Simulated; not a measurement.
All-electron atom: the berkelium ion Bk59+ in [Kr] 4d2 (the NIST ground configuration).

Method: scalar-relativistic Kohn-Sham, SCAN, spin-polarised, spherical densities, finite nucleus; open shells are filled with parallel spins first (spin-orbit coupling, left out, can overturn this in heavy ions); meta-GGA in the generalised Kohn-Sham scheme; Fermi nuclear charge, rms radius 5.82 fm (estimated from 0.836 A^(1/3) + 0.57 fm); computed with a radial shooting solver on a logarithmic mesh with Libxc functionals.

Energy parts (hartree):
| part | energy |
|---|---|
| total | -29257.9984 |
| kinetic | 35731.6213 |
| electron-nucleus | -69807.9343 |
| Hartree | 5199.8366 |
| exchange-correlation | -381.5219 |

Orbitals (lengths in bohr, moments of r in powers of bohr; <r^-3> diverges for s and p1/2):
orbital  occ.  eigenvalue (hartree)      <r^2>  <r^-3>
1s up       1             -4983.131  0.0002247       -
1s down     1             -4983.123  0.0002247       -
2s up       1             -1053.392   0.003324       -
2s down     1             -1053.278   0.003324       -
2p up       3             -881.2482   0.003061   59830
2p down     3             -881.1369   0.003060   59840
3s up       1             -359.1965    0.02080       -
3s down     1             -359.1276    0.02080       -
3p up       3             -311.3401    0.02257   15350
3p down     3             -311.2581    0.02255   15360
3d up       5             -274.3143    0.01869    1624
3d down     5             -274.1862    0.01868    1623
4s up       1             -169.1373    0.08236       -
4s down     1             -168.6813    0.08241       -
4p up       3             -151.5584    0.09198    5256
4p down     3             -151.1136    0.09206    5249
4d up       2             -136.7034    0.09132   553.5

The highest occupied level is 4d up at -3719.9 eV. Summed over all electrons, <r^2> = 1.289 bohr^2, which gives a Langevin (diamagnetic) susceptibility term of -1.02 x 10^-6 cm^3/mol. The electron density at the nucleus is 1.054e+07 e/bohr^3 (large components only). The density falls to 0.001 e/bohr^3 at r = 0.77 bohr. The spin density at the nucleus is -60.02 e/bohr^3 (1s -19.02, 2s -69.28, 3s 24.12, 4s 4.17). For comparison, the ionisation energy in NIST's Atomic Spectra Database is 3797 eV (theoretical). In exact Kohn-Sham theory the highest level is minus the ionisation energy, but local and semilocal functionals leave it too shallow, through self-interaction and a potential that decays too fast; potentials with the right tail come closer. Spin moment in Bohr magnetons: 2.

Empty levels of this run are not shown, since the potential may be unsettled where no density lies.

Run time: the run behind this took 0.25 s (wall time) on one thread (processor not recorded).
